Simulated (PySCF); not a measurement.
## Correlation energy of Po (polonium, neutral)

[Xe] 4f14 5d10 6s2 6p4, high-spin 3P determinant. Calculation: PySCF 2.14, in cc-pVTZ-PP with ECP60MDF (5s4p3d1f, 39 functions); a scalar-relativistic core potential. Frozen: 5s2 5p6 5d10; 6 electrons correlated.

MP2 pair energies summed by pair of shells (mhartree):

| pair | energy | share (%) |
| --- | --- | --- |
| 6p-6p | -34.27 | 46.9 |
| 6s-6p | -32.66 | 44.7 |
| 6s-6s | -6.11 | 8.4 |

Total MP2 correlation energy: -73.04 mhartree.

Same-spin part -17.11 and opposite-spin part -55.93 mhartree; SCS-MP2 scales them by 1/3 and 6/5 to -72.82 mhartree.

```json
{"level": "CCSD", "correlation energy (mhartree)": "-87.41"}
{"level": "(T)", "correlation energy (mhartree)": "-2.36"}
{"level": "CCSD(T)", "correlation energy (mhartree)": "-89.77"}
```

Diagnostics: T1 = 0.0068, D1 = 0.0189, largest double amplitude 0.051.

Task: Is a single reference adequate?

Result: Yes, within this model without spin-orbit coupling: T1 lies below 0.03 and no double amplitude reaches 0.07.

Spin-orbit coupling is strong in this species, so the high-spin LS determinant is a model state.

Of two timed runs behind this, the shorter took 0.01 s of wall time and the longer 0.4 s, on one thread of Arm Neoverse V1. The hosts were shared with other jobs. Work shared with other runs, such as the integrals, isn't counted.
